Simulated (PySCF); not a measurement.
Method: ωB97X-D3(BJ)/def2-TZVP // PBE0-D3(BJ)/def2-SVP run with PySCF. Gas-phase values, no solvent. One relaxed conformer stands for a flexible species; it need not be the lowest. Delta-SCF ions had no search for a lower state. Excitations are Tamm–Dancoff values on a coarser integration grid. The basis has no diffuse functions, so Rydberg states are missing or too high.

Reference species (SMILES): `CB1C=CC=C1c1cccs1` (C–C–C–S torsion 5°) (neutral, multiplicity 1).

```
Property                                 Result
--------------------------------------  -------
vertical ionisation energy (Delta-SCF)  7.41 eV
S1 oscillator strength                    0.084
T1 excitation (TDA)                     1.30 eV
```

After one change: the vertical ionisation energy (Delta-SCF) decreases by 0.15 eV; the S1 oscillator strength goes up by 0.426; the T1 excitation (TDA) rises by 1.06 eV.

Task: Which change was made? The new species is one of these.
A. `CC1(C)C=CC=C1c1cccs1` (C–C–C–S torsion 179°)
B. `F[Si]1(F)C=CC=C1c1cccs1` (Si–C–C–S torsion 180°)
C. `C1=[CH][GeH2][C](c2cccs2)=C1` (Ge–C–C–S torsion 180°)
D. `c1csc(-c2ccc[se]2)c1` (S–C–C–Se torsion 180°)

Result: A, `CC1(C)C=CC=C1c1cccs1` (C–C–C–S torsion 179°)
